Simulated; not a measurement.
`CB(Cl)O[SiH3]` + NH₃ → `CB(N)Cl` + `O[SiH3]`  (ligand exchange at a B–O bond)

Program: an electronic-structure code. Geometries: PBE0-D4/def2-TZVP. ΔE: electronic, gas phase. CBS: MP2 limit from def2 TZ/QZ plus the TZ coupled-cluster correction, frozen cores. This one scheme is used for every species. DFT in def2-TZVPP. HSE06 is defined as in plane-wave codes. Each species was taken in one conformer, which may not be the lowest.

```tsv
level	ΔE (kJ/mol)
BLYP-D4	14.4
r2SCAN0-D4	12.0
HSE06-D4	9.4
SCS-MP2/def2-QZVPP	13.2
```

Question: What does CCSD(T)/CBS give? (An estimate is asked.)

Answer: the program gave: +14.0 kJ/mol. The listed levels differ from it by 0.4, -2.0, -4.6, -0.8 kJ/mol.

Largest T1 diagnostic among the species: 0.012.

The D4 term adds +5.5 kJ/mol with B3LYP and +3.2 kJ/mol with PBE0; it sums over pairs of atoms, weighted by their polarisabilities, and B3LYP, whose exchange is more repulsive, gets the larger term. At CCSD(T), def2-SVP lies +4.0 kJ/mol from the extrapolated value and def2-TZVPP −0.0 kJ/mol. Leaving LDA and LC-ωPBE aside and taking each functional with its dispersion term where it has one, the values, not all of them listed here, spread over 7.6 kJ/mol, from PBE-D4 to B97M-V.

B3LYP here is the variant with VWN-RPA as its local correlation; programs differ in this.

CCSD(T)/CBS has its own doubt, a few kJ/mol and more with outer-core shells, so smaller differences from it don't rank the levels.

Wall-clock times of runs on species here (4 to 11 atoms): BLYP-D4/def2-TZVPP single point (4 runs), 0.46 to 2.3 s each; PBE0-D4/def2-TZVP vibrational analysis (4 runs), 7.5 s to 2.5 min each. They ran on 2 to 4 threads of AMD EPYC 7R13 (where recorded). Some hosts were shared with other jobs. The program was a development build.
